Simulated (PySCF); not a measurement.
Cost of response and excited-state runs on `C[C@@H](Cl)C(Cl)=C=S`, C$_{4}$H$_{4}$Cl$_{2}$S

Geometry (Å), atoms numbered from 1 in this order:
```xyz
11

C    -0.7495   -1.0165   -0.4736
C    -0.6894    0.3837    0.1075
Cl   -1.3532    0.3465    1.7962
C     0.6945    0.9402    0.1528
Cl    0.8256    2.6846    0.2501
C     1.7973    0.2444    0.2117
S     3.1171   -0.5744    0.2224
H    -0.1381   -1.6996    0.1102
H    -1.7756   -1.3741   -0.4684
H    -0.3834   -1.0031   -1.4978
H    -1.3400    1.0711   -0.4369
```

PySCF with density fitting, on 1 thread of an Arm Neoverse V2, shared host. Command: `OMP_NUM_THREADS=1 python excited_run.py task.json out`

Q: How long does each of these runs take, and how much memory?
- first hyperpolarisability, CAM-B3LYP/aug-cc-pVDZ; wavelengths [1064] nm; writes grids
- excited states, CAM-B3LYP/def2-SVP; Tamm-Dancoff; spin-orbit couplings; 5 states; 6 triplets; quadratic response for 4 states; writes grids

A: 
```
                      run                  level  basis functions  wall time  peak memory (GiB)
first hyperpolarisability  CAM-B3LYP/aug-cc-pVDZ              209       39 s                0.9
           excited states     CAM-B3LYP/def2-SVP              130       21 s               0.65
```
Times from a shared host are rough.
